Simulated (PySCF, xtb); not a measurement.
Ga(OH)3(NH3) (GaH6NO3), SMILES N.[OH][Ga]([OH])[OH] (of its parts, which are bonded in the computed structure), neutral, multiplicity 1.

xtb with GFN2-xTB at its own geometry gives an orbital gap of 6.42 eV and a dipole moment of 4.46 D.

Coordinates come from a B3LYP-D3(BJ)/def2-SVP optimisation. The structure was generated by enumeration; whether it is a known compound was not checked. One conformer was computed; it need not be the lowest.

### Question
What does PySCF with PBE/def2-TZVP give? (Estimate from the structure and the level; the computed values follow.)

### Answer
gap 5.16 eV (levels -6.13 and -0.97 eV), dipole 3.20 D.
